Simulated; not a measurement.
Vertical singlet–triplet gap (eV) of eight silicon and germanium compounds: PBE beside PBE0, computed with an electronic-structure code for isolated molecules in the bases named; differences from unrounded values. The eight are the first of their class met in an unordered collection, after screening for sound electronic states; none was chosen by its value. Functionals give these values as differences of separate SCF runs (ΔSCF), EOM-CCSD as a root; each molecule has one DFT geometry for both levels.

| molecule | basis | PBE0 |
|---|---|---|
| Si(H)(F)(OMe)(NH2) (CH6FNOSi), SMILES N[SiH](OC)F | def2-SVPD | 6.68 |
| C3H9NSi2, SMILES C(CC[SiH2][SiH3])#N | def2-SVPD | 6.12 |
| C4H5NSi, SMILES C#C[SiH](N)C#C | def2-TZVPD | 4.91 |
| C4H7FSi, SMILES C=C=C[Si@H](C)F | def2-SVPD | 4.46 |
| CH₁₁NOSi₃, SMILES N(C[Si@@H](O)[SiH3])[SiH3] | def2-SVPD | 5.07 |
| CH6ClFOSi2, SMILES [SiH2]([Si@@](Cl)(O)C)F | def2-SVPD | 5.30 |
| CH5ClFNSi, SMILES [Si@@H](CN)(F)Cl | def2-TZVPD | 5.35 |
| CH₃F₃OSi, SMILES O[Si](F)(F)CF | def2-TZVPD | 7.13 |

**Question.** Estimate the PBE values and say how PBE differs from PBE0 over the set. (The exact figures need the calculation; the answer reports its results.)

**Answer.** 
| molecule | PBE | difference |
|---|---|---|
| Si(H)(F)(OMe)(NH2) (CH6FNOSi), SMILES N[SiH](OC)F | 6.46 | -0.22 |
| C3H9NSi2, SMILES C(CC[SiH2][SiH3])#N | 5.85 | -0.27 |
| C4H5NSi, SMILES C#C[SiH](N)C#C | 4.66 | -0.25 |
| C4H7FSi, SMILES C=C=C[Si@H](C)F | 4.55 | 0.10 |
| CH₁₁NOSi₃, SMILES N(C[Si@@H](O)[SiH3])[SiH3] | 4.53 | -0.55 |
| CH6ClFOSi2, SMILES [SiH2]([Si@@](Cl)(O)C)F | 4.90 | -0.39 |
| CH5ClFNSi, SMILES [Si@@H](CN)(F)Cl | 5.02 | -0.32 |
| CH₃F₃OSi, SMILES O[Si](F)(F)CF | 6.57 | -0.56 |
PBE lies below PBE0 in 7 and above it in 1 of the eight; the mean signed difference is -0.31 and the largest -0.56 eV.
